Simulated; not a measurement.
`BN[SiH](F)F` + `[CH3][AlH][OH]` → `[CH3][AlH][O][SiH](F)F` + `BN`  (ligand exchange at the Si–N bond)

Calculated with an electronic-structure code (gas phase, PBE0-D4/def2-TZVP geometries, no zero-point term in ΔE). CCSD(T)/CBS adds triple-zeta CCSD(T) − MP2 to the extrapolated MP2 energy (def2 sets, frozen cores). This one scheme is used for every species. DFT in def2-TZVPP. B3LYP here is the variant with VWN-RPA as its local correlation; programs differ in this. Each species was taken in one conformer, which may not be the lowest.

| level | ΔE (eV) |
| --- | --- |
| PBE0-D4 | -0.89 |
| B3LYP-D4 | -0.94 |
| PBE | -0.85 |
| r2SCAN | -0.92 |
| PBE0 | -0.89 |
| CCSD/def2-TZVPP | -0.93 |
| HF/def2-QZVPP | -1.05 |
| MP2/CBS(def2) | -0.89 |

(1) What does CCSD(T)/CBS give? (Best estimate.)

Largest T1 diagnostic among the species: 0.012.

## Answers

(1) Computed: -0.90 eV. The listed levels differ from it by 0.01, -0.04, 0.05, -0.02, 0.01, -0.03, -0.15, 0.01 eV.

From PBE to PBE0 (25 % exact exchange), in def2-TZVPP and without D4, ΔE moves by −0.04 eV. In def2-TZVPP, CCSD(T) changes the Hartree–Fock value by +0.13 eV (the triples alone add +0.02 eV) and MP2 changes it by +0.14 eV.

CCSD(T)/CBS has its own doubt, a few kJ/mol and more with outer-core shells, so smaller differences from it don't rank the levels.

Wall times of runs on species here (6 to 11 atoms): PBE0-D4/def2-TZVPP single point (4 runs), 0.65 to 3.9 s each on 2 to 4 threads; PBE0-D4/def2-TZVP vibrational analysis (3 runs), 9 s to 2.2 min each on 2 threads. The processor was Intel Xeon Platinum 8488C (where recorded). Some hosts were shared with other jobs. The program was a development build.
